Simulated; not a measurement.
Results of a calculation; reference values are marked as such.
All-electron atom: Pb III in [Kr] 4d10 4f14 5s2 5p5.5 5d10 6s2 6d0.5 (fractional occupations, a model configuration).

Level of theory: scalar-relativistic Kohn-Sham, PBEsol, spin-polarised, spherical densities, finite nucleus; open shells are filled with parallel spins first (spin-orbit coupling, left out, can overturn this in heavy ions); Fermi nuclear charge, rms radius 5.5012 fm (a radial shooting solver on a logarithmic mesh with Libxc functionals).

Energy parts (hartree):
total: -20867.9702
kinetic: 23567.0809
electron-nucleus: -52026.7758
Hartree: 7971.7055
exchange-correlation: -379.9808

Orbitals (lengths in bohr, moments of r in powers of bohr; <r^-3> diverges for s and p1/2; r(max) is where P^2 peaks; r(90%) holds 90 % of the orbital's charge):
orbital  occ.  eigenvalue (hartree)  r(90%)    r(max)      <r^2>  <r^-3>
1s up       1             -3236.424  0.0294  0.009850  0.0003576       -
1s down     1             -3236.421  0.0294  0.009850  0.0003576       -
2s up       1             -579.6398   0.105   0.05718   0.005425       -
2s down     1             -579.6379   0.105   0.05718   0.005425       -
2p up       3             -497.6101   0.100   0.04761   0.004619   29540
2p down     3             -497.6075   0.100   0.04761   0.004619   29540
3s up       1             -139.7860   0.256    0.1612    0.03489       -
3s down     1             -139.7840   0.256    0.1612    0.03489       -
3p up       3             -116.2513   0.264    0.1613    0.03613    6852
3p down     3             -116.2490   0.264    0.1613    0.03613    6852
3d up       5             -92.17221   0.248    0.1314    0.02993   832.5
3d down     5             -92.16991   0.248    0.1314    0.02993   832.5
4s up       1             -32.28811   0.551    0.3624     0.1667       -
4s down     1             -32.28449   0.551    0.3624     0.1667       -
4p up       3             -24.57022   0.594    0.3824     0.1910    1686
4p down     3             -24.56641   0.594    0.3824     0.1910    1686
4d up       5             -15.61873   0.641    0.3884     0.2144   181.1
4d down     5             -15.61431   0.641    0.3884     0.2143   181.1
5s up       1              -6.12461    1.21    0.7880     0.8118       -
5s down     1              -6.10589    1.21    0.7878     0.8121       -
4f up       7              -5.73279   0.720    0.3496     0.2463   36.74
4f down     7              -5.72718   0.719    0.3496     0.2460   36.76
5p up       3              -3.97256    1.40    0.8798      1.064   317.7
5p down   2.5              -3.95445    1.40    0.8798      1.066   317.3
5d up       5              -1.56168    1.90     1.063      1.854   22.39
5d down     5              -1.54819    1.91     1.064      1.862   22.25
6s up       1              -1.11026    3.05     1.883      5.035       -
6s down     1              -1.10263    3.04     1.881      4.997       -
6d up     0.5              -0.34072    6.25     3.732      20.56   1.577

The highest occupied level is 6d up at -9.272 eV. Spin moment in Bohr magnetons: 1. The spin density at the nucleus is -4.425 e/bohr^3 (1s -1.534, 2s 0.326, 3s 0.495, 4s 0.382, 5s -1.256, 6s -2.838). The electron density at the nucleus is 2.952e+06 e/bohr^3 (large components only).

Timing: the run behind this took 0.3 s of wall time on one thread of Arm Neoverse V2. The host was shared with other jobs.
